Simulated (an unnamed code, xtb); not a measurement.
One start, two levels: [InFCl3]−, start shape: trigonal monopyramidal, Cl at the apex.

```xyz
5

In    -0.0750    -0.3688    -0.3289
Cl     0.6844     1.2409     1.3655
Cl    -0.2046     1.4390    -1.9882
Cl    -2.0309    -0.9061     1.0582
F      1.6260    -1.4051    -0.1067
```
Charge -1, spin multiplicity 1.

With GFN2-xTB as run in xtb 6.7.1 the first stationary point (minimum) lies 0.70 eV below the start; the intended bonds are there, in a shape that is tetrahedral; point group C3v.

### Question
What does PBE-D3(BJ)/def2-TZVPD with def2 ECPs, restricted as run in the unnamed code give from the same start?

### Answer
The same connectivity: the first stationary point (minimum) lies 0.89 eV below the start; the intended bonds are there, in a shape that is tetrahedral; point group C3v.
Bond lengths (Å): In1–Cl2 2.400, In1–Cl3 2.400, In1–Cl4 2.400, In1–F5 2.004; angles (°): Cl2–In1–Cl3 110.4, Cl2–In1–Cl4 110.4, Cl2–In1–F5 108.5, Cl3–In1–Cl4 110.4, Cl3–In1–F5 108.5, Cl4–In1–F5 108.5.  Bonds are judged by distance (1.2 times the sum of covalent radii, 1.32 for bridging hydrogen, 1.5 where pieces are held stiffly; atoms across a flat four-ring of two O, N, S or halogen bridges, and doubly bridged s-block atoms, are not joined).
